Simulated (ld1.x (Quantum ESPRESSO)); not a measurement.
## LDA (PZ) ultrasoft dataset for Np (Z = 93), scalar-relativistic all-electron reference.

Input for ld1.x (Quantum ESPRESSO) 7.5:

```
&input
   title='Np', zed=93., rel=1, dft='PZ', iswitch=3,
   config='[Rn] 5f4 6d1 7s1.5 7p0',
   nld=4, rlderiv=3.95, eminld=-6.0, emaxld=5.0, deld=0.02
 /
 &inputp
   pseudotype=3, tm=.true., lloc=-2, rcloc=0.60,
   nlcc=.true.,
   which_augfun='PSQ', rmatch_augfun_nc=.true.,
   file_pseudopw='Np.UPF', file_wfcaegen='ae.wfc', file_wfcncgen='nc.wfc', file_beta='beta', file_chi='chi', file_wfcusgen='us.wfc'
 /
8
6S  1  0   2.00   0.00  0.50  0.60  0.0
7S  2  0   1.50   0.00  0.50  0.60  0.0
6P  2  1   6.00   0.00  2.80  3.65  0.0
7P  3  1   0.00   0.00  2.80  3.65  0.0
6D  3  2   1.00   0.00  2.10  2.50  0.0
6D  3  2   0.00   1.50  2.10  2.50  0.0
5F  4  3   4.00   0.00  1.05  1.30  0.0
5F  4  3   0.00   0.30  1.05  1.30  0.0
 &test
   configts(1)='5f4 6s2 6p6 6d1 7s1.5 7p0'
 /
```

Command:

```bash
ld1.x < Np.in > Np.out
```

Resulting log (shortened: banner, matrices, multipoles, cross overlaps and the repeated all-electron block are left out):

```
[... start of the log left out ...]
     s(5P/5P) =  1.000000  <r> =   0.7353  <r2> =    0.6067  r(max) =   0.6907
     s(4D/4D) =  1.000000  <r> =   0.3522  <r2> =    0.1427  r(max) =   0.3222
     s(6S/6S) =  1.000000  <r> =   1.4341  <r2> =    2.2977  r(max) =   1.3066
     s(5D/5D) =  1.000000  <r> =   0.8616  <r2> =    0.8431  r(max) =   0.7826
     s(4F/4F) =  1.000000  <r> =   0.3474  <r2> =    0.1411  r(max) =   0.2808
     s(6P/6P) =  1.000000  <r> =   1.7799  <r2> =    3.5687  r(max) =   1.5760
     s(5F/5F) =  1.000000  <r> =   1.4051  <r2> =    2.4707  r(max) =   1.0176
     s(6D/6D) =  1.000000  <r> =   3.0464  <r2> =   10.9433  r(max) =   2.3511
     s(7S/7S) =  1.000000  <r> =   3.8045  <r2> =   16.2579  r(max) =   3.3364
     s(7P/7P) =  1.000000  <r> =   5.2826  <r2> =   31.4598  r(max) =   4.5604

     ------------------------ End of All-electron run ------------------------

     --------------------- Generating US pseudopotential ---------------------

      Generating local potential from pseudized AE potential:
      Matching radius rcloc =   0.6000
      Enforcing V''(0)=0 (lloc=-2)

      Local pseudo, rcloc= 0.602 Estimated cut-off energy=    84.23 Ry

      Computing core charge for nlcc:

       r > 1.08 : true rho core
       r < 1.08 : rho core = a sin(br)/r    a=  24.49  b=   2.46

      Integrated core pseudo-charge :  14.05
      Wfc-us  6S rcutus= 0.602  Estimated cut-off energy=   146.60 Ry
      l=   0 integral=    0.000004063 r(ikk)     0.682086025

 %%%%%%%%%%%%%%%%%%%%%%%%%%%%%%%%%%%%%%%%%%%%%%%%%%%%%%%%%%%%%%%%%%%%%%%%%%%%%%
     Error in routine compute_chi (1):
     chi too large beyond r_c
 %%%%%%%%%%%%%%%%%%%%%%%%%%%%%%%%%%%%%%%%%%%%%%%%%%%%%%%%%%%%%%%%%%%%%%%%%%%%%%

     stopping ...
```

The run stopped because the function χ = (ε − T − V_loc)φ does not vanish beyond the cutoff radius.

The run took about 0.62 s on one core of a shared server CPU.
